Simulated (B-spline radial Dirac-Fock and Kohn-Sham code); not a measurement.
# How core holes in Fr⁶⁺ decay

System: francium as Fr⁶⁺, [Xe] 4f14 5d10 6s2 6p1.

Input of the calculation (task.json; shells as n, l, electrons):

```json
{"items": [{
  "Z": 87,
  "q": 6,
  "cfg": [[1, 0, 2], [2, 0, 2], [2, 1, 6], [3, 0, 2], [3, 1, 6], [3, 2, 10], [4, 0, 2], [4, 1, 6], [4, 2, 10], [4, 3, 14], [5, 0, 2], [5, 1, 6], [5, 2, 10], [6, 0, 2], [6, 1, 1]],
  "A": 223,
  "rrms": 5.6951,
  "do": ["binding", "quiet", "decay"],
  "holes": ["K", "L1", "L2", "L3", "M1", "M2", "M3", "M4", "M5", "N1", "N2", "N3", "N4", "N5", "N6", "N7"]
}]}
```

Launch: `python xray_run.py task.json out`

Calculated with a radial atomic solver, using independent-particle radiative and Coulomb Auger rates from relativistic LDA hole-state orbitals, with Dirac-Fock energies.

Partial widths are in eV. Coster-Kronig decay leaves a hole in the same principal shell; its rates are the weakest part of the model, often 1.5 to 2.5 times too large and more for N holes. Holes without an open Auger channel, or with an unreliable SCF state, are not listed.

```tsv
hole	radiative	Auger	Coster-Kronig	total	fluorescence yield	lifetime (fs)
K (1s)	72.4	1.88	0	74.3	0.975	0.00886
L1 (2s)	1.84	2.16	11.2	15.2	0.121	0.0432
L2 (2p1/2)	3.20	3.05	0.813	7.05	0.453	0.0933
L3 (2p3/2)	2.75	4.30	0	7.04	0.390	0.0934
M1 (3s)	0.0795	1.48	16.9	18.5	0.00430	0.0356
M2 (3p1/2)	0.0895	1.58	12.1	13.7	0.00651	0.0479
M3 (3p3/2)	0.0982	2.11	7.60	9.81	0.0100	0.0671
M4 (3d3/2)	0.123	2.89	0.00489	3.01	0.0407	0.218
M5 (3d5/2)	0.115	3.07	0	3.18	0.0360	0.207
N1 (4s)	0.00380	0.330	8.82	9.15	0.000416	0.0719
N2 (4p1/2)	0.00542	0.337	12.6	13.0	0.000418	0.0508
N3 (4p3/2)	0.00381	0.376	6.48	6.86	0.000555	0.0959
N4 (4d3/2)	0.00290	0.509	4.88	5.39	0.000537	0.122
N5 (4d5/2)	0.00233	0.571	4.51	5.08	0.000460	0.130
N6 (4f5/2)	6.11e-05	0.0671	0	0.0672	0.000910	9.80
N7 (4f7/2)	5.62e-05	0.0598	0	0.0598	0.000939	11.0
```
